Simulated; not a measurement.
System: H₃SiOBr, charge 0, singlet. H3SiOBr (bromo(hydroxy)silane, SMILES O[SiH2]Br).
B3LYP-D3(BJ)/def2-TZVP minimum from the program:
```xyz
6

Si     0.3655    -1.1416    -0.2588
O      1.9581    -0.9023    -0.5542
Br    -0.6632     0.7827     0.2441
H     -0.2098    -1.6695    -1.5031
H      0.1371    -2.0311     0.8960
H      2.5037    -0.4915     0.1217
```

Quantity: atomisation energy (electronic, to ground-state atoms), in kJ/mol. UHF or UKS for unpaired electrons; spin-orbit terms are left out. Correlated methods leave the cores frozen (noble-gas shells, and filled d and f shells in the p block). No relativity. CBS(X,Y): correlation extrapolated as X^-3, Hartree-Fock from the larger set. A bracket is a step between two methods taken in the basis named. Double hybrids freeze cores in their MP2 part. Where a partner has so few electrons that a lower coupled-cluster level is exact, that level stands in. Spin-orbit terms, left out, reach several kcal/mol for Br and I, and more for heavier atoms.

CCSD(T)/CBS(def2-TZVPP,def2-QZVPP) + [CCSDT(Q) - CCSD(T)]/def2-SVP gives 1964.6 kJ/mol.

**Question.** How far off this value is PBE/def2-TZVPD, in which direction, and how far these levels: r2SCAN/def2-TZVPD, B3LYP/def2-TZVPD, PBE0/def2-TZVPD, wB97M-V/def2-TZVPD, B2PLYP/def2-TZVPD, CCSD(T)/CBS(def2-TZVPP,def2-QZVPP)?

**Answer.** PBE gives 1935.9 kJ/mol, 28.7 kJ/mol below it. Differences of the others: r2SCAN/def2-TZVPD -16.1; B3LYP/def2-TZVPD -51.3; PBE0/def2-TZVPD -54.7; wB97M-V/def2-TZVPD -18.4; B2PLYP/def2-TZVPD -51.8; CCSD(T)/CBS(def2-TZVPP,def2-QZVPP) -2.0 kJ/mol.
